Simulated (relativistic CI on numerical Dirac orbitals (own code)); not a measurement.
**One change at a time: Sg**

Base calculation: Dirac-Coulomb-Breit CI, orbitals from a KLI potential per configuration, QED by a radiative potential, valence Slater integrals scaled by 0.85, P86 correlation energy added to each configuration.

CI space (outside the closed core [Rn] 5f14): 6d⁴7s², 6d³7s²7p, 6d⁵7s, 6d⁴7s7p, 6d⁶, 6d⁴7s7d, 6d³7s²8s, 6d³7s²8p, 6d³7s²7d, 6d⁵7p, 6d³7s²9s, 6d³7s²6f, 6d³7s²9p, 6d³7s²7f. Double excitations out of closed p, d and f shells are left out; levels of such configurations are missing from the list, as are those of other unlisted configurations, and high levels can miss mixing partners.

The lowest level and the first level of each name with at least 55 % of one term (blank where a level has no safe partner in the second run):

| Level | Base (cm⁻¹) | Shift (cm⁻¹) |
| --- | --- | --- |
| 6d⁴7s² ⁵D0 | 0.0 | 0.0 |
| 6d⁴7s² ⁵D1 | 3116.3 | -14.5 |
| 6d⁴7s² ⁵D2 | 5590.1 | -18.1 |
| 6d⁴7s² ⁵D3 | 7489.9 | -16.9 |
| 6d⁵7s ⁷S3 | 12075.3 | +247.4 |
| 6d³7s²7p ⁵G°3 | 12975.2 | -108.7 |
| 6d⁴7s² ³G3 | 15003.2 | -6.9 |
| 6d⁴7s7p ⁷F°1 | 17358.4 | +89.0 |
| 6d⁴7s² ³H5 | 17616.4 | -31.0 |
| 6d⁴7s² ³G4 | 18864.3 | -16.1 |
| 6d⁴7s² ³H6 | 19935.2 | -42.7 |
| 6d⁴7s² ¹I6 | 27977.7 | -47.3 |

For a near-neutral ion this model can misplace configurations by up to about 10,000 cm⁻¹ (more where the count of f electrons changes) and terms by 10 to 25 % of their spread. Rates follow the energies as ν³ (E1, M1) or ν⁵ (E2), so they and the lifetimes can be off by large factors. The fine structure of a lone outer electron comes out too small, for d and f at times inverted, and misplaced configurations move strength between like terms.

**Question.** One thing was changed in a second run, which moved the levels as shown. Which?
A. self-excluded LDA correlation estimate
B. QED terms removed
C. configuration mixing switched off
D. no correlation estimate
E. Breit term removed
F. one mean potential for all configurations

**Answer.** B. QED terms removed. QED shifts follow the density of s (and p1/2) electrons at the nucleus, so configurations move by their count of such electrons; where none moves, the smaller shifts of p3/2 electrons and of j = l + 1/2 against j = l − 1/2 set the pattern.

LS names give the leading component of a level, which can be under half, so a name can repeat, a term be missing and a line seem to break the LS rules.

Timing: of two timed runs behind this, the shorter needed 5.1 s of wall time and the longer 5.7 s, on one thread of AMD EPYC 7R43 (Zen 3). The hosts were shared with other jobs.
